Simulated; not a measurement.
Results of a calculation; reference values are marked as such.
Sg36+, configuration [Kr] 4d10 4f14 5s1 5p6 5d(3/2: 3, 5/2: 0) (not the ground configuration). Level of theory: Dirac Kohn-Sham, PBE, spin-unpolarised, spherical densities, finite nucleus; Fermi nuclear charge, rms radius 5.97 fm (estimated from 0.836 A^(1/3) + 0.57 fm) (a radial shooting solver on a logarithmic mesh with Libxc functionals).

X-ray form factor f0, the Fourier transform of the density (f0(0) = 70):

sin(theta)/lambda (1/angstrom),f0 (electrons)
0.05,69.885
0.1,69.542
0.15,68.978
0.2,68.204
0.25,67.232
0.3,66.081
0.4,63.319
0.5,60.095
0.6,56.590
0.8,49.392
1,42.716
1.25,35.726
1.5,30.201
2,22.285

The run behind this took 0.3 s of wall time on one thread (processor not recorded).
